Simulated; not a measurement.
Reactions of CH5InOS2, SMILES `C[O][In]([SH])[SH]`.

Calculated with an electronic-structure code (gas phase, PBE0-D4/def2-TZVP geometries, no zero-point term in ΔE). CCSD(T)/CBS is the MP2 limit (def2-TZVPP, def2-QZVPP) plus CCSD(T) − MP2 in def2-TZVPP, frozen cores. This one scheme is used for every species, atoms too. DFT in def2-TZVPP. B3LYP here is the variant with VWN-RPA as its local correlation; programs differ in this. Open shells (•) are unrestricted, without spin–orbit coupling. Spin–orbit coupling would lower the free atoms: a little for C, O, S; strongly for In. def2 core potentials past Kr. Bonds to Br, In, Sn are less sure, by a few kJ/mol each and by 10 to 20 or more in all where they break to atoms, as the def2 sets lack core-valence functions. Scalar relativity is left out up to krypton. Each species was taken in one conformer, which may not be the lowest.

```
                                                                                     reaction  HF/CBS(def2) (kcal/mol)  B3LYP-D4 (kcal/mol)
                                    `C[O][In]([SH])[SH]` + HCl → `[SH][In]([SH])[Cl]` + CH₃OH                    -27.8                -22.6
                                           `C[O][In]([SH])[SH]` → C• + 5 H• + In• + O• + 2 S•                    529.5                756.9
            `C[O][In]([SH])[SH]` + `C[O][InH][CH3]` → `[CH3][In]([SH])[SH]` + `C[O][InH][O]C`                     -3.0                 -1.8
                                       `C[O][In]([SH])[SH]` + H–F → `C[O][In]([F])[SH]` + H₂S                      4.8                  7.2
                              `C[O][In]([SH])[SH]` → `[CH2]` (triplet) + `[OH][In]([SH])[SH]`                     56.1                 89.1
                                      `C[O][In]([SH])[SH]` + H₂O → `C[O][In]([OH])[SH]` + H₂S                     15.5                 15.9
            `C[O][In]([SH])[SH]` + `[Br][SnH2][Br]` → `[SH][In]([SH])[Br]` + `C[O][SnH2][Br]`                     -9.8                 -7.9
                                     `C[O][In]([SH])[SH]` + CH₄ → `C[O][In]([CH3])[SH]` + H₂S                     27.1                 25.9
`C[O][In]([SH])[SH]` + `[CH3][In]([NH2])[Cl]` → `[SH][In]([SH])[Cl]` + `C[O][In]([CH3])[NH2]`                      1.9                  1.9
                                     `C[O][In]([SH])[SH]` + H–F → `[F][In]([SH])[SH]` + CH₃OH                    -13.4                 -9.6
```

Q: Give the CCSD(T)/CBS values in the same order. (An estimate is asked.)

A: The calculation gave: -21.6, 769.1, -2.0, 9.1, 89.4, 16.2, -7.6, 25.1, 2.0, -7.3 kcal/mol.

Largest T1 diagnostic: 0.017, for `C[O][InH][O]C`.

Wall times of runs on species here (2 to 13 atoms): PBE0-D4/def2-TZVPP single point (22 runs), 0.15 to 7 s each on 2 to 4 threads, plus one NVIDIA H100 GPU for 2 of the runs; CCSD(T)/def2-QZVPP single point (8 runs), 0.75 to 87 s each on 2 threads, plus one NVIDIA H100 GPU for one of the runs; CCSD(T)/def2-TZVPP single point (22 runs), 0.25 s to 6.9 min each on 2 to 4 threads, plus one NVIDIA H100 GPU for 4 of the runs; PBE0-D4/def2-TZVP vibrational analysis (21 runs), 0.8 s to 4 min each on 2 to 4 threads, plus one NVIDIA H100 GPU for 2 of the runs. They ran on various AMD EPYC, Arm Neoverse and Intel Xeon processors (where recorded). Some hosts and some GPUs were shared with other jobs. The program was a development build.
